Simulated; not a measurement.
A short molecular-dynamics run on CH4B2O (`B1CBO1`).

```yaml
crystal:
  periodic: [false, false, false]
  atoms:
    - {symbol: B, position_ang: [-0.540952, 0.624775, -0.609893]}
    - {symbol: C, position_ang: [0.677745, 0.339026, 0.340659]}
    - {symbol: B, position_ang: [-0.121778, -1.008125, 0.212720]}
    - {symbol: O, position_ang: [-0.852872, -0.695233, -0.932415]}
    - {symbol: H, position_ang: [-1.227169, 1.550772, -0.919472]}
    - {symbol: H, position_ang: [0.897508, 0.861811, 1.266413]}
    - {symbol: H, position_ang: [1.578257, 0.258686, -0.277688]}
    - {symbol: H, position_ang: [-0.318539, -1.988810, 0.863677]}
basis:
  gaussian: {orbitals: "6-31G*"}
hamiltonian: {xc: {name: BLYP}, dispersion: d3bjatm}
md: {timestep: 0.5 fs, n_steps: 50, ensemble: nvt_langevin, temperature: 700, initial_velocities: maxwell_boltzmann, friction: 0.01, seed: 450}
```

```sh
$ dft run in.yaml --threads 2 --pin off --events-out ev --progress --plain --max-ram 4352MiB
```

| step | time (fs) | potential energy (eV) | kinetic (eV) | T (K) | conserved (eV) |
| --- | --- | --- | --- | --- | --- |
| 0 | 0.0 | -4501.4162 | 0.6334 | 612 | – |
| 1 | 0.5 | -4501.3918 | 0.6295 | 609 | – |
| 2 | 1.0 | -4501.3393 | 0.5965 | 577 | – |
| 3 | 1.5 | -4501.2715 | 0.5389 | 521 | – |
| 4 | 2.0 | -4501.2017 | 0.5049 | 488 | – |
| 5 | 2.5 | -4501.1386 | 0.4573 | 442 | – |
| 6 | 3.0 | -4501.0931 | 0.3829 | 370 | – |
| 7 | 3.5 | -4501.0681 | 0.3795 | 367 | – |
| 8 | 4.0 | -4501.0577 | 0.3578 | 346 | – |
| 9 | 4.5 | -4501.0580 | 0.3385 | 327 | – |
| 10 | 5.0 | -4501.0682 | 0.3617 | 350 | – |
| 11 | 5.5 | -4501.0837 | 0.3788 | 366 | – |
| 12 | 6.0 | -4501.0963 | 0.3766 | 364 | – |
| 13 | 6.5 | -4501.1004 | 0.4326 | 418 | – |
| 14 | 7.0 | -4501.0960 | 0.4359 | 422 | – |
| 15 | 7.5 | -4501.0768 | 0.4286 | 414 | – |
| 16 | 8.0 | -4501.0345 | 0.3920 | 379 | – |
| 17 | 8.5 | -4500.9749 | 0.3207 | 310 | – |
| 18 | 9.0 | -4500.9115 | 0.2633 | 255 | – |
| 19 | 9.5 | -4500.8650 | 0.2471 | 239 | – |
| 20 | 10.0 | -4500.8584 | 0.2416 | 234 | – |
| 21 | 10.5 | -4500.8986 | 0.3176 | 307 | – |
| 22 | 11.0 | -4500.9713 | 0.3865 | 374 | – |
| 23 | 11.5 | -4501.0550 | 0.4881 | 472 | – |
| 24 | 12.0 | -4501.1223 | 0.5434 | 525 | – |
| 25 | 12.5 | -4501.1527 | 0.6042 | 584 | – |
| 26 | 13.0 | -4501.1463 | 0.6166 | 596 | – |
| 27 | 13.5 | -4501.1204 | 0.6131 | 593 | – |
| 28 | 14.0 | -4501.0896 | 0.5891 | 570 | – |
| 29 | 14.5 | -4501.0598 | 0.5541 | 536 | – |
| 30 | 15.0 | -4501.0360 | 0.5361 | 518 | – |
| 31 | 15.5 | -4501.0217 | 0.5225 | 505 | – |
| 32 | 16.0 | -4501.0139 | 0.5115 | 495 | – |
| 33 | 16.5 | -4501.0175 | 0.5318 | 514 | – |
| 34 | 17.0 | -4501.0302 | 0.5252 | 508 | – |
| 35 | 17.5 | -4501.0451 | 0.5859 | 567 | – |
| 36 | 18.0 | -4501.0608 | 0.6322 | 611 | – |
| 37 | 18.5 | -4501.0779 | 0.6895 | 667 | – |
| 38 | 19.0 | -4501.0930 | 0.7116 | 688 | – |
| 39 | 19.5 | -4501.1016 | 0.7185 | 695 | – |
| 40 | 20.0 | -4501.0970 | 0.6747 | 652 | – |
| 41 | 20.5 | -4501.0726 | 0.6536 | 632 | – |
| 42 | 21.0 | -4501.0262 | 0.6055 | 586 | – |
| 43 | 21.5 | -4500.9605 | 0.5491 | 531 | – |
| 44 | 22.0 | -4500.8949 | 0.5049 | 488 | – |
| 45 | 22.5 | -4500.8597 | 0.5091 | 492 | – |
| 46 | 23.0 | -4500.8730 | 0.5103 | 493 | – |
| 47 | 23.5 | -4500.9314 | 0.5718 | 553 | – |
| 48 | 24.0 | -4501.0111 | 0.6773 | 655 | – |
| 49 | 24.5 | -4501.0817 | 0.7277 | 704 | – |
| 50 | 25.0 | -4501.1279 | 0.8152 | 788 | – |

Velocities are drawn at the set temperature; a run this short doesn't reach equilibrium.

Frames (Å, forces in eV/Å):

```xyz
8
time=0.0 fs
B    -0.541    0.625   -0.610   -0.037    0.749   -0.084
C     0.678    0.339    0.341    0.140    0.073    0.073
B    -0.122   -1.008    0.213    0.275   -0.465    0.527
O    -0.853   -0.695   -0.932   -0.582   -0.532   -0.760
H    -1.227    1.551   -0.919   -0.133    0.104   -0.033
H     0.898    0.862    1.266    0.102    0.192    0.330
H     1.578    0.259   -0.278    0.306    0.010   -0.136
H    -0.319   -1.989    0.864   -0.072   -0.131    0.085
8
time=1.0 fs
B    -0.543    0.622   -0.610    0.262    0.682   -0.087
C     0.674    0.343    0.351   -0.045   -0.154   -0.810
B    -0.126   -0.999    0.204    0.233   -1.724    1.703
O    -0.848   -0.698   -0.933   -0.687   -0.649   -0.986
H    -1.231    1.518   -0.946   -0.312    0.427   -0.055
H     0.905    0.890    1.234    0.216    0.479    1.027
H     1.573    0.223   -0.267    0.266    0.063   -0.159
H    -0.307   -2.033    0.893    0.068    0.875   -0.632
8
time=2.0 fs
B    -0.545    0.620   -0.610    0.521    0.611   -0.105
C     0.669    0.347    0.361   -0.116   -0.224   -1.331
B    -0.131   -0.992    0.196    0.288   -2.538    2.622
O    -0.844   -0.700   -0.934   -0.785   -0.707   -1.210
H    -1.234    1.490   -0.973   -0.461    0.694   -0.070
H     0.919    0.924    1.210    0.241    0.566    1.323
H     1.567    0.189   -0.257    0.190    0.124   -0.149
H    -0.298   -2.069    0.917    0.123    1.474   -1.078
8
time=3.0 fs
B    -0.547    0.619   -0.611    0.612    0.630   -0.198
C     0.665    0.350    0.370   -0.074   -0.046   -1.450
B    -0.136   -0.987    0.189    0.361   -2.970    3.197
O    -0.840   -0.702   -0.937   -0.826   -0.710   -1.350
H    -1.243    1.469   -1.005   -0.463    0.781   -0.018
H     0.934    0.967    1.192    0.155    0.385    1.206
H     1.560    0.160   -0.249    0.106    0.184   -0.114
H    -0.290   -2.091    0.925    0.129    1.747   -1.273
8
time=4.0 fs
B    -0.549    0.621   -0.611    0.537    0.711   -0.365
C     0.658    0.354    0.379    0.073    0.370   -1.244
B    -0.139   -0.985    0.186    0.402   -3.046    3.459
O    -0.835   -0.704   -0.940   -0.826   -0.692   -1.413
H    -1.258    1.453   -1.041   -0.319    0.698    0.113
H     0.949    1.010    1.182   -0.021   -0.015    0.818
H     1.551    0.138   -0.242    0.052    0.243   -0.087
H    -0.280   -2.090    0.922    0.102    1.729   -1.282
8
time=5.0 fs
B    -0.551    0.623   -0.612    0.302    0.817   -0.597
C     0.652    0.357    0.387    0.325    0.774   -1.018
B    -0.141   -0.985    0.186    0.419   -2.857    3.435
O    -0.831   -0.708   -0.943   -0.743   -0.586   -1.349
H    -1.278    1.444   -1.074   -0.059    0.481    0.311
H     0.968    1.048    1.179   -0.239   -0.474    0.365
H     1.543    0.118   -0.239   -0.065    0.318    0.003
H    -0.270   -2.076    0.908    0.060    1.527   -1.151
8
time=6.0 fs
B    -0.553    0.623   -0.611    0.003    1.001   -0.843
C     0.647    0.362    0.396    0.631    1.091   -0.830
B    -0.143   -0.989    0.189    0.431   -2.306    3.071
O    -0.827   -0.712   -0.948   -0.592   -0.486   -1.163
H    -1.302    1.442   -1.100    0.263    0.188    0.544
H     0.989    1.081    1.182   -0.486   -0.936   -0.088
H     1.539    0.101   -0.237   -0.245    0.404    0.136
H    -0.261   -2.047    0.884   -0.005    1.043   -0.826
8
time=7.0 fs
B    -0.555    0.625   -0.610   -0.242    1.038   -1.024
C     0.643    0.367    0.404    0.763    1.256   -0.745
B    -0.146   -0.994    0.194    0.461   -1.287    2.328
O    -0.824   -0.716   -0.954   -0.378   -0.352   -0.858
H    -1.326    1.441   -1.119    0.533   -0.040    0.735
H     1.007    1.107    1.188   -0.675   -1.268   -0.404
H     1.534    0.086   -0.233   -0.344    0.475    0.227
H    -0.249   -2.008    0.855   -0.118    0.178   -0.260
8
time=8.0 fs
B    -0.558    0.629   -0.609   -0.380    0.898   -1.126
C     0.639    0.373    0.412    0.784    1.254   -0.772
B    -0.147   -1.000    0.202    0.506    0.358    1.101
O    -0.820   -0.720   -0.960   -0.156   -0.186   -0.486
H    -1.346    1.442   -1.130    0.705   -0.184    0.854
H     1.014    1.124    1.193   -0.763   -1.411   -0.532
H     1.531    0.079   -0.227   -0.426    0.526    0.292
H    -0.235   -1.962    0.820   -0.270   -1.255    0.668
8
time=9.0 fs
B    -0.562    0.635   -0.609   -0.386    0.612   -1.143
C     0.634    0.380    0.419    0.672    1.058   -0.895
B    -0.147   -1.006    0.209    0.549    2.205   -0.241
O    -0.816   -0.723   -0.965    0.034   -0.017   -0.125
H    -1.359    1.441   -1.136    0.757   -0.208    0.893
H     1.017    1.126    1.195   -0.768   -1.330   -0.457
H     1.527    0.077   -0.217   -0.453    0.539    0.287
H    -0.222   -1.928    0.790   -0.405   -2.859    1.680
8
time=10.0 fs
B    -0.567    0.640   -0.609   -0.252    0.251   -1.050
C     0.629    0.388    0.424    0.376    0.752   -0.990
B    -0.147   -1.010    0.217    0.504    3.311   -1.100
O    -0.812   -0.724   -0.969    0.191    0.071    0.208
H    -1.362    1.434   -1.136    0.662   -0.091    0.833
H     1.012    1.117    1.197   -0.703   -1.082   -0.241
H     1.519    0.081   -0.200   -0.324    0.491    0.153
H    -0.212   -1.918    0.778   -0.453   -3.704    2.188
8
time=11.0 fs
B    -0.573    0.646   -0.610   -0.053   -0.127   -0.906
C     0.621    0.397    0.428   -0.059    0.251   -1.255
B    -0.145   -1.011    0.225    0.346    2.877   -1.021
O    -0.808   -0.726   -0.974    0.308    0.138    0.495
H    -1.361    1.427   -1.129    0.476    0.095    0.703
H     1.001    1.096    1.193   -0.521   -0.552    0.285
H     1.510    0.091   -0.178   -0.112    0.382   -0.077
H    -0.201   -1.939    0.786   -0.384   -3.064    1.776
8
time=12.0 fs
B    -0.577    0.651   -0.611    0.188   -0.531   -0.663
C     0.611    0.407    0.431   -0.637   -0.359   -1.614
B    -0.144   -1.008    0.232    0.162    1.402   -0.360
O    -0.804   -0.727   -0.976    0.396    0.203    0.712
H    -1.356    1.420   -1.112    0.190    0.369    0.484
H     0.991    1.066    1.188   -0.259    0.154    1.017
H     1.495    0.109   -0.157    0.232    0.211   -0.391
H    -0.194   -1.987    0.810   -0.272   -1.448    0.815
8
time=13.0 fs
B    -0.580    0.654   -0.613    0.523   -0.983   -0.345
C     0.601    0.417    0.432   -1.211   -0.928   -1.916
B    -0.143   -1.003    0.240    0.019   -0.054    0.242
O    -0.799   -0.729   -0.979    0.452    0.265    0.892
H    -1.346    1.416   -1.085   -0.207    0.723    0.191
H     0.983    1.035    1.189   -0.005    0.813    1.738
H     1.481    0.126   -0.137    0.614    0.025   -0.722
H    -0.191   -2.047    0.841   -0.184    0.139   -0.081
8
time=14.0 fs
B    -0.582    0.656   -0.614    0.803   -1.369   -0.075
C     0.591    0.429    0.431   -1.291   -1.047   -1.611
B    -0.142   -1.000    0.247   -0.063   -1.013    0.547
O    -0.793   -0.731   -0.982    0.464    0.309    1.028
H    -1.333    1.418   -1.055   -0.600    1.041   -0.087
H     0.974    1.016    1.208   -0.036    0.916    1.784
H     1.472    0.147   -0.124    0.854   -0.090   -0.906
H    -0.188   -2.107    0.873   -0.132    1.253   -0.679
8
time=15.0 fs
B    -0.584    0.656   -0.615    0.882   -1.531    0.067
C     0.580    0.439    0.428   -0.803   -0.797   -0.741
B    -0.140   -0.999    0.255   -0.114   -1.509    0.593
O    -0.786   -0.732   -0.984    0.440    0.326    1.116
H    -1.321    1.431   -1.027   -0.828    1.173   -0.262
H     0.967    1.007    1.244   -0.343    0.542    1.129
H     1.468    0.168   -0.119    0.868   -0.106   -0.896
H    -0.186   -2.154    0.898   -0.102    1.901   -1.005
8
time=16.0 fs
B    -0.584    0.654   -0.616    0.609   -1.280    0.005
C     0.569    0.450    0.423    0.015   -0.471    0.419
B    -0.137   -0.997    0.262   -0.152   -1.684    0.526
O    -0.777   -0.734   -0.985    0.383    0.334    1.123
H    -1.316    1.455   -1.003   -0.734    0.947   -0.257
H     0.963    1.001    1.294   -0.761    0.000    0.067
H     1.469    0.184   -0.119    0.708   -0.044   -0.741
H    -0.189   -2.181    0.916   -0.067    2.198   -1.141
8
time=17.0 fs
B    -0.583    0.650   -0.615    0.034   -0.677   -0.215
C     0.559    0.463    0.419    0.856   -0.487    1.217
B    -0.133   -0.998    0.269   -0.155   -1.561    0.363
O    -0.769   -0.737   -0.985    0.318    0.325    1.095
H    -1.320    1.489   -0.982   -0.372    0.399   -0.122
H     0.947    0.991    1.344   -0.981   -0.297   -0.775
H     1.474    0.198   -0.127    0.350    0.095   -0.422
H    -0.191   -2.178    0.925   -0.051    2.203   -1.141
8
time=18.0 fs
B    -0.582    0.645   -0.615   -0.607    0.027   -0.461
C     0.551    0.474    0.416    1.620   -0.727    1.691
B    -0.129   -0.999    0.277   -0.147   -1.181    0.073
O    -0.761   -0.738   -0.985    0.244    0.297    1.041
H    -1.326    1.530   -0.969    0.064   -0.259    0.036
H     0.918    0.976    1.390   -1.005   -0.405   -1.393
H     1.483    0.211   -0.143   -0.134    0.278    0.017
H    -0.196   -2.155    0.922   -0.035    1.969   -1.003
8
time=19.0 fs
B    -0.580    0.641   -0.615   -1.156    0.686   -0.638
C     0.544    0.485    0.417    2.159   -1.085    1.827
B    -0.126   -1.002    0.286   -0.087   -0.392   -0.396
O    -0.751   -0.739   -0.983    0.154    0.234    0.950
H    -1.331    1.572   -0.959    0.442   -0.868    0.156
H     0.880    0.957    1.425   -0.876   -0.330   -1.682
H     1.493    0.227   -0.161   -0.580    0.427    0.440
H    -0.202   -2.106    0.912   -0.056    1.328   -0.656
8
time=20.0 fs
B    -0.579    0.638   -0.616   -1.391    1.091   -0.608
C     0.539    0.495    0.420    2.268   -1.472    1.616
B    -0.122   -1.003    0.296    0.027    0.971   -1.140
O    -0.742   -0.738   -0.980    0.067    0.148    0.841
H    -1.331    1.606   -0.946    0.624   -1.254    0.172
H     0.835    0.938    1.443   -0.634   -0.127   -1.612
H     1.498    0.244   -0.174   -0.818    0.516    0.733
H    -0.207   -2.037    0.900   -0.143    0.128   -0.002
8
time=21.0 fs
B    -0.580    0.635   -0.616   -1.382    1.267   -0.482
C     0.537    0.503    0.424    1.893   -1.876    1.134
B    -0.119   -1.004    0.305    0.217    2.845   -2.228
O    -0.735   -0.738   -0.976   -0.012    0.098    0.734
H    -1.322    1.629   -0.932    0.639   -1.446    0.128
H     0.787    0.918    1.443   -0.302    0.208   -1.137
H     1.492    0.265   -0.179   -0.744    0.519    0.824
H    -0.214   -1.967    0.884   -0.309   -1.616    1.027
8
time=22.0 fs
B    -0.583    0.634   -0.617   -1.136    1.189   -0.253
C     0.539    0.509    0.430    1.117   -2.240    0.337
B    -0.117   -1.002    0.312    0.472    4.674   -3.327
O    -0.729   -0.740   -0.972   -0.089    0.094    0.617
H    -1.306    1.637   -0.919    0.503   -1.424    0.025
H     0.737    0.903    1.430    0.058    0.651   -0.228
H     1.479    0.292   -0.170   -0.389    0.444    0.700
H    -0.220   -1.909    0.877   -0.536   -3.387    2.129
8
time=23.0 fs
B    -0.587    0.633   -0.618   -0.670    0.902    0.038
C     0.541    0.511    0.436    0.127   -2.464   -0.460
B    -0.112   -0.995    0.316    0.595    4.995   -3.502
O    -0.722   -0.742   -0.967   -0.189    0.094    0.445
H    -1.281    1.632   -0.905    0.201   -1.173   -0.136
H     0.685    0.896    1.416    0.350    1.085    0.809
H     1.464    0.325   -0.152    0.219    0.331    0.391
H    -0.226   -1.880    0.893   -0.633   -3.771    2.415
8
time=24.0 fs
B    -0.592    0.633   -0.618   -0.075    0.413    0.316
C     0.544    0.512    0.443   -0.876   -2.467   -0.753
B    -0.105   -0.985    0.316    0.473    3.494   -2.466
O    -0.715   -0.743   -0.961   -0.300    0.097    0.250
H    -1.255    1.615   -0.891   -0.228   -0.692   -0.334
H     0.635    0.895    1.411    0.499    1.341    1.465
H     1.448    0.360   -0.131    0.993    0.233   -0.028
H    -0.239   -1.889    0.931   -0.484   -2.419    1.550
8
time=25.0 fs
B    -0.597    0.633   -0.615    0.553   -0.214    0.546
C     0.547    0.512    0.449   -1.633   -2.118   -0.200
B    -0.098   -0.972    0.314    0.212    1.436   -0.956
O    -0.707   -0.744   -0.956   -0.419    0.109    0.032
H    -1.231    1.591   -0.880   -0.729   -0.052   -0.551
H     0.591    0.905    1.423    0.527    1.223    1.254
H     1.438    0.396   -0.111    1.682    0.198   -0.402
H    -0.260   -1.919    0.986   -0.193   -0.581    0.277
```

It took 42 s on 2 threads of an Arm Neoverse V1 on a shared host, with 0.11 GiB of host memory at the peak.
